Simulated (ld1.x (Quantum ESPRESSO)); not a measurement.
Pseudopotential generation for Rn: ultrasoft, LDA (PZ), scalar-relativistic.

Input for ld1.x (Quantum ESPRESSO) 7.5:

```
&input
   title='Rn', zed=86., rel=1, dft='PZ', iswitch=3,
   config='[Xe] 4f14 5d10 6s2 6p6',
   nld=2, rlderiv=2.40, eminld=-4.0, emaxld=5.0, deld=0.02
 /
 &inputp
   pseudotype=3, tm=.true., lloc=-1, rcloc=1.95,
   nlcc=.false.,
   file_pseudopw='Rn.UPF', file_wfcaegen='ae.wfc', file_wfcncgen='nc.wfc', file_beta='beta', file_chi='chi', file_wfcusgen='us.wfc'
 /
4
6S  1  0   2.00   0.00  1.30  1.70  0.0
6S  1  0   0.00   0.05  1.30  1.70  0.0
6P  2  1   6.00   0.00  1.90  2.20  0.0
6P  2  1   0.00  -0.10  1.90  2.20  0.0
 &test
   configts(1)='6s2 6p6'
 /
```

Command:

```bash
ld1.x < Rn.in > Rn.out
```

Output (shortened: banner, matrices, multipoles, cross overlaps and the repeated all-electron block are left out):

```
Program LD1 v.7.5
     --------------------------- All-electron run ----------------------------

     Rn
     scalar relativistic calculation

     atomic number is 86.00
     dft =PZ   lsd =0 sic =0 latt =0  beta=0.20 tr2=1.0E-14
     Exchange-correlation= PZ
                           (   1   1   0   0   0   0   0)
     mesh =1285 r(mesh) =  99.05277 a.u. xmin = -7.00 dx = 0.01250
     1 Ry =  13.60569312 eV, c = 137.03599908

     n l     nl                  e(Ry)          e(Ha)          e(eV)
     1 0     1S 1( 2.00)     -7245.3001     -3622.6501    -98577.3301
     2 0     2S 1( 2.00)     -1319.4306      -659.7153    -17951.7683
     2 1     2P 1( 6.00)     -1118.7788      -559.3894    -15221.7605
     3 0     3S 1( 2.00)      -323.5655      -161.7828     -4402.3335
     3 1     3P 1( 6.00)      -266.8615      -133.4307     -3630.8353
     4 0     4S 1( 2.00)       -77.0780       -38.5390     -1048.6996
     4 1     4P 1( 6.00)       -58.5165       -29.2582      -796.1569
     3 2     3D 1(10.00)      -212.5727      -106.2863     -2892.1988
     5 0     5S 1( 2.00)       -14.8354        -7.4177      -201.8461
     5 1     5P 1( 6.00)        -9.3973        -4.6987      -127.8573
     4 2     4D 1(10.00)       -38.1578       -19.0789      -519.1636
     4 3     4F 1(14.00)       -15.9519        -7.9759      -217.0361
     5 2     5D 1(10.00)        -3.4098        -1.7049       -46.3928
     6 0     6S 1( 2.00)        -1.6297        -0.8148       -22.1730
     6 1     6P 1( 6.00)        -0.5804        -0.2902        -7.8964

     final scf error:  8.8E-15 reached in  26 iterations

     Etot =  -47088.744520 Ry,  -23544.372260 Ha, -640675.007483 eV

     Ekin =   54029.007421 Ry,   27014.503711 Ha,  735102.094715 eV
     Encl = -118205.602175 Ry,  -59102.801087 Ha,-1608269.148605 eV
     Eh   =   17902.680673 Ry,    8951.340336 Ha,  243578.379313 eV
     Exc  =    -814.830439 Ry,    -407.415220 Ha,  -11086.332906 eV

     normalization and overlap integrals

     s(1S/1S) =  1.000000  <r> =   0.0150  <r2> =    0.0003  r(max) =   0.0092
     s(2S/2S) =  1.000000  <r> =   0.0633  <r2> =    0.0048  r(max) =   0.0534
     s(2P/2P) =  1.000000  <r> =   0.0580  <r2> =    0.0041  r(max) =   0.0449
     s(3S/3S) =  1.000000  <r> =   0.1632  <r2> =    0.0305  r(max) =   0.1508
     s(3P/3P) =  1.000000  <r> =   0.1660  <r2> =    0.0320  r(max) =   0.1527
     s(4S/4S) =  1.000000  <r> =   0.3568  <r2> =    0.1436  r(max) =   0.3356
     s(4P/4P) =  1.000000  <r> =   0.3819  <r2> =    0.1657  r(max) =   0.3572
     s(3D/3D) =  1.000000  <r> =   0.1506  <r2> =    0.0265  r(max) =   0.1235
     s(5S/5S) =  1.000000  <r> =   0.7680  <r2> =    0.6600  r(max) =   0.7194
     s(5P/5P) =  1.000000  <r> =   0.8704  <r2> =    0.8521  r(max) =   0.8051
     s(4D/4D) =  1.000000  <r> =   0.3990  <r2> =    0.1834  r(max) =   0.3617
     s(4F/4F) =  1.000000  <r> =   0.4072  <r2> =    0.1963  r(max) =   0.3192
     s(5D/5D) =  1.000000  <r> =   1.0773  <r2> =    1.3296  r(max) =   0.9353
     s(6S/6S) =  1.000000  <r> =   1.8578  <r2> =    3.8869  r(max) =   1.6416
     s(6P/6P) =  1.000000  <r> =   2.4763  <r2> =    7.0373  r(max) =   2.0558

     ------------------------ End of All-electron run ------------------------

     --------------------- Generating US pseudopotential ---------------------

      Generating local potential from pseudized AE potential:
      Matching radius rcloc =   1.9500

      Local pseudo, rcloc= 1.956 Estimated cut-off energy=     6.63 Ry

      Wfc   6S  rcut= 1.311  Using Troullier-Martins method
      Wfc-us  6S rcutus= 1.683  Estimated cut-off energy=    15.89 Ry

      Wfc   6S  rcut= 1.311  Using Troullier-Martins method
      Wfc-us  6S rcutus= 1.683  Estimated cut-off energy=    18.35 Ry

      Wfc   6P  rcut= 1.907  Using Troullier-Martins method
      Wfc-us  6P rcutus= 2.216  Estimated cut-off energy=    15.52 Ry

      Wfc   6P  rcut= 1.907  Using Troullier-Martins method
      Wfc-us  6P rcutus= 2.216  Estimated cut-off energy=    16.37 Ry

     ------------------- End of pseudopotential generation -------------------

     Computing logarithmic derivative in   2.40349
     Computing logarithmic derivative in   2.40349
     Computing the partial wave expansion
     R is outside the sphere for l=    0 j= 0.00
     R is outside the sphere for l=    0 j= 0.00
     R is outside the sphere for l=    1 j= 0.00
     R is outside the sphere for l=    1 j= 0.00

     ---------------------- Testing the pseudopotential ----------------------

     Rn
     scalar relativistic calculation

     atomic number is 86.00   valence charge is  8.00
     dft =PZ   lsd =0 sic =0 latt =0  beta=0.20 tr2=1.0E-14
     mesh =1285 r(mesh) =  99.05277 xmin = -7.00 dx = 0.01250

     n l     nl             e AE (Ry)        e PS (Ry)    De AE-PS (Ry)
     1 0     6S   1( 2.00)       -1.62969       -1.62969        0.00001
     2 1     6P   1( 6.00)       -0.58037       -0.58038        0.00000

     eps = 4.9E-15  iter =  3

     Etot =  -47088.744520 Ry,  -23544.372260 Ha, -640675.007483 eV
     Etotps =   -30.024038 Ry,     -15.012019 Ha,    -408.497842 eV

     Ekin =       8.551192 Ry,       4.275596 Ha,     116.344899 eV
     Encl =     -63.889603 Ry,     -31.944801 Ha,    -869.262327 eV
     Ehrt =      24.834410 Ry,      12.417205 Ha,     337.889358 eV
     Ecxc =      -5.090925 Ry,      -2.545463 Ha,     -69.265566 eV
     Epseu=       5.570888 Ry,       2.785444 Ha,      75.795794 eV

     ---------------------- End of pseudopotential test ----------------------
```

Note: ghost state, extra bound levels that the all-electron valence spectrum of the same l lacks: d at -8.5 eV. A true bound ghost makes a file unfit for plane-wave use.

Generation and configuration tests took about 2.4 s on one core of a shared server CPU.
